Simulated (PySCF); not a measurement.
(Me2In-mu-SbH2)2, C4H16In2Sb2.
Structure used (PBE0-D3(BJ)/def2-SVP), in Å, numbered top down from 1:
```
atom  x, y, z in Å
In1   -0.7057   -0.1722    1.3706
C2    -2.4536   -1.4053    1.0339
C3     0.1017    0.7477    3.1566
Sb4   -1.1524    2.3093   -0.4576
In5    0.5920    0.0956   -1.4271
C6    -0.6470   -1.1153   -2.7254
C7     2.3676    1.2756   -1.8006
Sb8    1.6485   -1.8823    0.7296
H9    -2.5836   -1.6063   -0.0387
H10   -3.3506   -0.8893    1.4066
H11   -2.3516   -2.3643    1.5630
H12    1.0222    1.2969    2.9144
H13    0.3270   -0.0178    3.9136
H14   -0.6345    1.4520    3.5702
H15   -0.2073    3.0005    0.7919
H16   -2.3812    1.8347    0.6473
H17   -1.1309   -0.4858   -3.4866
H18   -1.4253   -1.6306   -2.1454
H19   -0.0277   -1.8698   -3.2323
H20    3.1728    0.6275   -2.1764
H21    2.1635    2.0573   -2.5473
H22    2.7039    1.7508   -0.8683
H23    1.8656   -2.2635   -0.9325
H24    2.9288   -0.7461    0.7005
```

The closed-shell ground state was solved at several levels (PySCF, density fitting, gas phase). Atoms past krypton carry effective core potentials; spin–orbit coupling is left out.

```tsv
level	basis functions	HOMO (eV)	LUMO (eV)	gap (eV)	dipole (D)
CAM-B3LYP/def2-SVPD	336	-7.26	-0.68	6.58	0.19
PBE0/pcSseg-1 (def2-TZVP on In, def2-TZVP on Sb)	348	-6.26	-1.49	4.77	0.17
```

(1) Estimate the row for B3LYP/pcSseg-1 (def2-TZVP on In, def2-TZVP on Sb), a basis of 348 functions; the other rows only guide the guess.

(2) Over all these levels, which gives the widest orbital gap and which the narrowest?

(3) How far do the dipole and the HOMO energy spread over the levels?

Results:

(1) HOMO -6.05 eV, LUMO -1.64 eV, gap 4.41 eV, dipole 0.26 D.

(2) CAM-B3LYP/def2-SVPD (range-separated hybrid) has the widest, 6.58 eV, and B3LYP/pcSseg-1 (def2-TZVP on In, def2-TZVP on Sb) (global hybrid, 20 % exact exchange) the narrowest, 4.41 eV. Functional and basis both differ between the two, so the spread mixes both effects.

(3) The dipole runs from 0.17 to 0.26 D (mean 0.21 D) and the HOMO from -7.26 to -6.05 eV.

One conformer stands for the species.

Run times: 3 timed runs behind this (inputs of 24 atoms) took 94 s to 2.6 min of wall time each, on 2 threads of Intel Xeon 6975P-C. Among them: TDDFT CAM-B3LYP/def2-SVPD, 2.6 min. The hosts were shared, so the times are rough.
